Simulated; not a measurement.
Reactions of `[BH2][SnH]([OH])[F]`.

Calculated with an electronic-structure code (gas phase, PBE0-D4/def2-TZVP geometries, no zero-point term in ΔE). CCSD(T)/CBS adds triple-zeta CCSD(T) − MP2 to the extrapolated MP2 energy (def2 sets, frozen cores). Functionals use def2-TZVPP. Elements past krypton have def2 core potentials. For Sn, Te outer-core shells are correlated without core-valence functions, which leaves a few kJ/mol of doubt a bond. One conformer a species, not always the lowest.

| reaction | r2SCAN-D4 (kJ/mol) | ωB97M-V (kJ/mol) | CCSD(T)/CBS(def2) (kJ/mol) |
| --- | --- | --- | --- |
| `[BH2][SnH]([OH])[F]` + `CCF` → `BC(C)F` + `[OH][SnH2][F]` | -3 | -4 | 4 |
| `[BH2][SnH]([OH])[F]` + `OB(S)Cl` → `BSB(O)Cl` + `[OH][SnH2][F]` | -87 | -83 | -79 |
| `[BH2][SnH]([OH])[F]` + `N[SiH2][TeH]` → `B[Te][SiH2]N` + `[OH][SnH2][F]` | -85 | -76 | -79 |
| `[BH2][SnH]([OH])[F]` + H₂Te → `B[TeH]` + `[OH][SnH2][F]` | -91 | -82 | -86 |
| `[BH2][SnH]([OH])[F]` + `CC[SiH2]C` → `B[SiH](C)CC` + `[OH][SnH2][F]` | 18 | 22 | 24 |
| `[BH2][SnH]([OH])[F]` + `C[Si](N)(O)F` → `BN[Si](C)(O)F` + `[OH][SnH2][F]` | -148 | -148 | -140 |

Largest T1 diagnostic: 0.015, for `B[TeH]`.

Wall times of runs on species here: PBE0-D4/def2-TZVP vibrational analysis (12 runs), 1.5 s to 2.3 min each. They ran on 2 to 4 threads of various AMD EPYC, Arm Neoverse and Intel Xeon processors (where recorded). Some shared hosts; development build.
